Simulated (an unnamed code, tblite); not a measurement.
Removing and adding an electron: Ni tetrapyrazinoporphyrazine (C24H8N16Ni). Total charge 0; singlet. Geometry: r2SCAN-D4/def2-SVP. The unnamed code, gas phase; energy differences of separate SCF runs; the oxidised species was run as a doublet alone; the reduced species was run as a doublet alone.

```xyz
49

C     0.718    1.354   -6.202
C     2.039    0.885   -5.989
N     2.479    0.447   -4.809
C     1.548    0.497   -3.855
C     0.243    0.959   -4.065
N    -0.205    1.399   -5.241
C    -0.446    0.849   -2.786
N    -1.699    1.204   -2.639
C    -2.301    1.098   -1.480
N    -1.779    0.633   -0.286
C    -2.783    0.709    0.662
N    -2.729    0.374    1.927
C    -1.628   -0.105    2.454
N    -0.413   -0.332    1.834
C     0.448   -0.845    2.787
N     1.699   -1.204    2.639
C     2.300   -1.101    1.479
N     1.779   -0.632    0.286
C     2.784   -0.708   -0.661
N     2.731   -0.368   -1.926
C     1.631    0.113   -2.452
N     0.415    0.337   -1.833
C     3.994   -1.247   -0.055
N     5.187   -1.486   -0.600
C     6.066   -1.988    0.269
C     5.758   -2.238    1.629
N     4.561   -1.995    2.165
C     3.690   -1.494    1.289
C    -0.241   -0.951    4.067
N     0.208   -1.390    5.243
C    -0.715   -1.342    6.205
C    -2.035   -0.871    5.993
N    -2.474   -0.433    4.812
C    -1.545   -0.485    3.858
C    -3.996    1.241    0.054
N    -5.190    1.477    0.598
C    -6.071    1.971   -0.272
C    -5.764    2.219   -1.634
N    -4.567    1.979   -2.169
C    -3.693    1.485   -1.292
H     0.420    1.701   -7.199
H     2.751    0.874   -6.823
H     7.071   -2.211   -0.109
H     6.527   -2.653    2.292
H    -0.417   -1.689    7.201
H    -2.746   -0.858    6.827
H    -7.077    2.190    0.105
H    -6.536    2.627   -2.298
Ni    0.001    0.002    0.000
```

The xTB rows come from tblite. Single mean-field runs in def2-TZVP are fitted with def2-universal-jkfit. HOMO above LUMO, or a gap near zero within one spin, warns that the state may not be the lowest or that an electron is smeared out.

```json
{"level": "GFN1-xTB", "−HOMO (eV)": "11.17", "vertical IE (eV)": "12.70", "−LUMO (eV)": "9.78", "vertical EA (eV)": "8.23", "HOMO–LUMO gap (eV)": "1.39", "IE − EA (eV)": "4.47", "remarks": "–"}
{"level": "GFN2-xTB", "−HOMO (eV)": "10.24", "vertical IE (eV)": "11.71", "−LUMO (eV)": "9.51", "vertical EA (eV)": "7.92", "HOMO–LUMO gap (eV)": "0.73", "IE − EA (eV)": "3.78", "remarks": "–"}
{"level": "PBE-D4/def2-TZVP", "−HOMO (eV)": "5.78", "vertical IE (eV)": "7.35", "−LUMO (eV)": "4.12", "vertical EA (eV)": "2.65", "HOMO–LUMO gap (eV)": "1.66", "IE − EA (eV)": "4.70", "remarks": "gap within one spin near zero (+1 doublet), gap within one spin near zero (-1 doublet), restricted SCF unstable in HF (singlet)"}
{"level": "r2SCAN-D4/def2-TZVP", "−HOMO (eV)": "5.83", "vertical IE (eV)": "7.27", "−LUMO (eV)": "4.10", "vertical EA (eV)": "2.64", "HOMO–LUMO gap (eV)": "1.73", "IE − EA (eV)": "4.62", "remarks": "restricted SCF unstable in HF (singlet)"}
{"level": "PBE0-D4/def2-TZVP", "−HOMO (eV)": "6.19", "vertical IE (eV)": "7.19", "−LUMO (eV)": "3.59", "vertical EA (eV)": "2.64", "HOMO–LUMO gap (eV)": "2.60", "IE − EA (eV)": "4.56", "remarks": "restricted SCF unstable in HF (singlet), spin-contaminated (⟨S²⟩ 0.84) (-1 doublet), spin-contaminated (⟨S²⟩ 0.91) (+1 doublet)"}
```

   Raw xTB energy differences between charge states are shifted by several eV; the methods need an empirical correction for them. Sets without diffuse functions give affinities that are too small.

Wall-clock times with 49 atoms in the input: r2SCAN-D4/def2-TZVP single point in the unnamed code (3 runs), 23 to 34 s each on one NVIDIA H100 GPU, with 4 threads; PBE-D4/def2-TZVP single point in the unnamed code (3 runs), 25 to 38 s each on one NVIDIA H100 GPU, with 4 threads; PBE0-D4/def2-TZVP single point in the unnamed code (3 runs), 18 to 70 s each on one NVIDIA H100 GPU, with 4 threads. They ran on 4 threads of AMD EPYC 7R13, plus one NVIDIA H100 GPU. The times give a sense of scale, and aren't a controlled comparison. The hosts and some GPUs were shared with other jobs. The unnamed code was a development build.
